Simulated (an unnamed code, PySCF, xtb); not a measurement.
Energy difference R1 + R2 → P1, each structure at its B3LYP-D3(BJ)/def2-TZVP stationary point, reached from a drawn start (curvature not checked).
P1: C6H10 (SMILES C1=CCCCC1), charge 0, multiplicity 1.
R1: C4H6 (SMILES C=CC=C), charge 0, multiplicity 1.
R2: C2H4 (SMILES C=C), charge 0, multiplicity 1.

| level | reaction energy (kJ/mol) | minus CCSD(T)/cc-pVTZ |
|---|---|---|
| GFN1-xTB | -269.8 | -82.5 |
| GFN2-xTB | -281.6 | -94.2 |
| HF/cc-pVDZ | -163.8 | 23.6 |
| HF/cc-pVTZ | -148.0 | 39.3 |
| HF/cc-pVQZ | -145.8 | 41.5 |
| SVWN5/def2-TZVPP | -259.5 | -72.2 |
| PBE/def2-TZVPP | -179.5 | 7.8 |
| PBE-D3(BJ)/def2-TZVPP | -193.3 | -6.0 |
| BLYP/def2-TZVPP | -112.2 | 75.1 |
| BLYP-D3(BJ)/def2-TZVPP | -140.1 | 47.2 |
| BLYP-D4/def2-TZVPP | -144.2 | 43.1 |
| revPBE/def2-TZVPP | -148.3 | 39.1 |
| revPBE-D3(BJ)/def2-TZVPP | -181.2 | 6.1 |
| revPBE-D4/def2-TZVPP | -193.2 | -5.9 |
| r2SCAN/def2-TZVPP | -190.2 | -2.9 |
| r2SCAN-D3(BJ)/def2-TZVPP | -194.6 | -7.2 |
| B97M-V/def2-TZVPP | -183.8 | 3.6 |
| B3LYP/def2-TZVPP | -144.4 | 43.0 |
| B3LYP-D3(BJ)/def2-TZVPP | -167.2 | 20.1 |
| B3LYP-D4/def2-TZVPP | -167.7 | 19.6 |
| PBE0/def2-TZVPP | -205.7 | -18.4 |
| PBE0-D3(BJ)/def2-TZVPP | -217.8 | -30.5 |
| PBE0-D4/def2-TZVPP | -218.3 | -31.0 |
| BHLYP/def2-TZVPP | -172.2 | 15.2 |
| BHLYP-D4/def2-TZVPP | -188.7 | -1.3 |
| CAM-B3LYP/def2-TZVPP | -177.2 | 10.2 |
| CAM-B3LYP-D3(BJ)/def2-TZVPP | -188.1 | -0.8 |
| CAM-B3LYP-D4/def2-TZVPP | -189.9 | -2.5 |
| wB97X-V/def2-TZVPP | -215.0 | -27.7 |
| wB97M-V/def2-TZVPP | -197.1 | -9.7 |
| B2PLYP-D3(BJ)/def2-TZVPP | -177.1 | 10.2 |
| B2PLYP-D4/def2-TZVPP | -177.0 | 10.3 |
| MP2/cc-pVDZ | -218.0 | -30.6 |
| MP2/cc-pVTZ | -208.4 | -21.0 |
| SCS-MP2/cc-pVDZ | -201.3 | -14.0 |
| SCS-MP2/cc-pVQZ | -188.8 | -1.5 |
| CCSD/cc-pVDZ | -196.4 | -9.0 |
| CCSD/cc-pVTZ | -188.6 | -1.3 |
| CCSD(T)/cc-pVDZ | -194.7 | -7.4 |
| CCSD(T)/cc-pVTZ | -187.3 | 0.0 |

 The comparison column counts from a level with limits of its own.

P less R. No zero-point or thermal terms. One arrangement of each flexible species, with no search for the lowest.

Correlated levels freeze the cores.

Codes used: the unnamed code with Gaussian orbitals; PySCF for the D3/D4 terms; xtb for the GFN methods. Each number belongs to the level named beside it.
